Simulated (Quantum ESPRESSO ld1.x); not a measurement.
Rn4+, configuration [Hg] 6p2 (the NIST ground configuration). All-electron calculation, Dirac Kohn-Sham, PW91, spin-unpolarised, spherical densities, point nucleus; open shells fill j = l - 1/2 first. Program: ld1.x of Quantum ESPRESSO 7.5.

Unscreened Slater integrals over Kohn-Sham orbitals (hartree). Large and small components are both included. Empty in this configuration: 6p3/2.

F0(6p3/2,6p3/2): 0.41726
F2(6p3/2,6p3/2): 0.23038
F0(6p3/2,6p1/2): 0.43587
G2(6p3/2,6p1/2): 0.23178
F0(6p3/2,6s1/2): 0.45546
G1(6p3/2,6s1/2): 0.27768
F0(6p3/2,5d5/2): 0.50586
F2(6p3/2,5d5/2): 0.17098
G1(6p3/2,5d5/2): 0.056491
G3(6p3/2,5d5/2): 0.052498
F0(6p3/2,5d3/2): 0.50811
F2(6p3/2,5d3/2): 0.16627
G1(6p3/2,5d3/2): 0.050944
G3(6p3/2,5d3/2): 0.048584
F0(6p1/2,6p1/2): 0.45868
F0(6p1/2,6s1/2): 0.48321
G1(6p1/2,6s1/2): 0.33093
F0(6p1/2,5d5/2): 0.54820
G3(6p1/2,5d5/2): 0.075300
F0(6p1/2,5d3/2): 0.55099
G1(6p1/2,5d3/2): 0.079469
F0(6s1/2,6s1/2): 0.51382
F0(6s1/2,5d5/2): 0.60054
G2(6s1/2,5d5/2): 0.12138
F0(6s1/2,5d3/2): 0.60425
G2(6s1/2,5d3/2): 0.11068
F0(5d5/2,5d5/2): 0.83221
F2(5d5/2,5d5/2): 0.44016
F4(5d5/2,5d5/2): 0.29731
F0(5d5/2,5d3/2): 0.84477
F2(5d5/2,5d3/2): 0.44631
G2(5d5/2,5d3/2): 0.44537
G4(5d5/2,5d3/2): 0.30096
F0(5d3/2,5d3/2): 0.85808
F2(5d3/2,5d3/2): 0.45368

The calculation behind this took 0.9 s (wall time) on one thread (processor not recorded).
